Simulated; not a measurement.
All numbers were calculated with an electronic-structure code.

A structure relaxed at PBE0-D4/def2-TZVP, charge 0, multiplicity 1:

```
atom   x (Å)   y (Å)   z (Å)
  B1  -1.152   0.487   1.697
  S2  -0.398   1.095   0.233
  C3   0.369  -0.308  -0.493
  C4   1.053  -0.236  -1.626
  H5  -1.066  -0.665   1.995
  H6  -1.738   1.290   2.354
  H7   0.245  -1.238   0.052
  H8   1.174   0.696  -2.166
  H9   1.514  -1.121  -2.046
```

(1) Give its formula and SMILES.

(2) Point group (tolerance 0.08 Å, 0.16 Å for H)?

(3) Summarise the bond lengths by kind.

Answers

(1) C2H5BS, `BSC=C`.

(2) Cs.

(3) 1 × B–S 1.755 Å; 2 × B–H 1.191 to 1.193 Å; 1 × C–S 1.756 Å; 1 × C–C 1.325 Å; 3 × C–H 1.083 to 1.085 Å.

Wall-clock times of runs on this molecule (9 atoms): PBE0-D4/def2-TZVP relaxation, 20 s; PBE0-D4/def2-TZVP vibrational analysis, 1.8 min. They ran on 2 threads of AMD EPYC 7B13. The hosts were shared, and the program was a development build.
